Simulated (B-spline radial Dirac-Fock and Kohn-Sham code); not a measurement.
## Binding energies of Rf³¹⁺

System: the Rf³¹⁺ ion, configuration [Xe] 4f14 5d5 (predicted ground configuration); nuclear rms radius 5.9532 fm (A = 267).

Input of the calculation (task.json; shells as n, l, electrons):

```json
{"items": [{
  "Z": 104,
  "q": 31,
  "cfg": [[1, 0, 2], [2, 0, 2], [2, 1, 6], [3, 0, 2], [3, 1, 6], [3, 2, 10], [4, 0, 2], [4, 1, 6], [4, 2, 10], [4, 3, 14], [5, 0, 2], [5, 1, 6], [5, 2, 5]],
  "A": 267,
  "rrms": 5.9532,
  "do": ["binding"]
}]}
```

Command: `python xray_run.py task.json out`

Level of theory: Dirac-Fock ΔSCF + Breit + QED; a radial finite-basis atomic code. Correlation energy is missing from these numbers. Energies are counted from the vacuum level.

All terms are in eV, carry their sign (relaxation lowers the binding energy) and add up to the binding energy; ⟨r⟩ is the mean radius of the orbital in the initial state.

```
subshell  −ε (Koopmans)  relaxation    Gaunt  retardation      QED  binding energy  ⟨r⟩ (bohr)
       K       158995.8     -102.76  -825.95        80.63  -399.78        157748.0       0.011
      L1        32152.7      -55.14  -108.65         8.99   -72.06         31925.8       0.046
      L2        31159.8      -62.10  -180.20        14.90   -10.74         30921.7       0.037
      L3        23962.0      -52.91  -105.37        26.99   -10.42         23820.3       0.049
      M1         9196.8      -26.26   -23.27         2.09   -16.76          9132.6       0.121
      M2         8738.9      -28.19   -37.58         2.46    -3.01          8672.6       0.113
      M3         7011.1      -23.45   -21.54         5.78    -2.98          6968.9       0.134
      M4         6310.2      -27.46   -16.64         1.74     1.02          6268.9       0.115
      M5         5991.3      -26.00   -11.93         1.89     0.29          5955.6       0.121
      N1         3199.6       -7.99    -6.21         0.59    -4.70          3181.3       0.260
      N2         2983.1       -8.31    -9.87         0.64    -0.74          2964.8       0.256
      N3         2495.0       -6.29    -5.26         1.55    -0.77          2484.2       0.294
      N4         2157.3       -6.87    -3.48         0.34     0.31          2147.6       0.287
      N5         2071.7       -6.32    -2.27         0.39     0.12          2063.6       0.297
      N6         1630.3       -7.47    -0.72        -0.04     0.33          1622.4       0.277
      N7         1606.0       -7.17    -0.16        -0.02     0.25          1598.9       0.282
      O1         1395.5       -1.25    -1.96         0.19    -1.44          1391.1       0.507
      O2         1295.3       -1.27    -2.94         0.19    -0.21          1291.0       0.514
      O3         1145.7       -0.91    -1.59         0.49    -0.23          1143.5       0.575
    O4,5          984.2       -0.79    -0.76         0.12     0.07           982.9       0.612
```

For the deepest level, K (1s), the Breit terms make up -0.472 % of the binding energy, QED -0.253 % and orbital relaxation -0.065 %.

Spin-orbit splittings: 2p 7101.3 eV, 3p 1703.7 eV, 3d 313.4 eV, 4p 480.6 eV, 4d 83.93 eV, 4f 23.47 eV, 5p 147.5 eV.

Going to the tabulated ground configuration of the next ion removes an electron from O4,5 (5d), computed at 982.9 eV. NIST lists 972 ± 4 eV as the ionisation energy of this species (theoretical), -10.86 eV from the computed value. Where a p, d or f shell is open in either ion the computed value averages over both j values and all terms, while the table refers to the lowest levels; that difference holds spin-orbit splitting (largest in heavy or highly charged ions), term energies where several electrons share open shells, and correlation, and it can reach 10 % or more.
